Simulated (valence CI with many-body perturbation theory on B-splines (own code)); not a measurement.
Questions on Bh LXXVII

Method: valence CI with perturbative core correlation (CI+MBPT): three valence electrons over a frozen Dirac-Fock core [Ar] 3d10, a basis of 11 s, 11 p, 10 d, 8 f, 5 g, 2 h functions for each j, with the one-electron correlation potential Σ1, the two-electron term Σ2, the three-electron term Σ3, Breit, model QED; selected CI, second order for the rest, scaled by the run's own slope (own B-spline code, finite nucleus).

No measured spectrum was set against this ion. As an estimate, large intervals hold to a few tenths of a per cent, small ones and those within an open d or f shell to about a per cent.

Levels are named by their leading jj configuration (3d3/2^4 stands for four electrons in 3d with j = 3/2), which in mixed levels can hold well under half, so a name can repeat and another be missing.

Rates and lifetimes use the calculated energies. Strong lines usually hold to 10 to 20 %, long lifetimes can be off by a factor of two.

What is the ground level?

(4s^2 4p1/2) J=1/2, composition 100 % 4s2 4p 2P°, g = 0.646.

What is the ionisation energy?

6759.6 eV; NIST lists 6760 ± 110 eV (theoretical).

How well does LS coupling describe the low levels?

Among the lowest 20 levels the leading LS term, summed over configurations, holds 64 % on average. For single configurations the figures are 63 % in LS and 98 % in jj coupling. Terms mix most in the J = 3/2 level at 9859.8 × 10³ cm⁻¹, where the leading one holds 33 %.

Where does the other parity begin?

At (4s 4p1/2^2) J=1/2, 1580.8 × 10³ cm⁻¹.

Among levels below 22788 × 10³ cm⁻¹, which E1 lines absorb most strongly from the ground level?

to (4s^2 4d3/2) J=3/2 at 1.210 nm, f = 1.20; to (4s 4p1/2 4p3/2) J=3/2 at 1.317 nm, f = 0.623; to (4s 4p1/2 4p3/2) J=1/2 at 1.313 nm, f = 0.541.

The run behind this took 2.6 min on one thread of Arm Neoverse N1. The host was shared with other jobs.
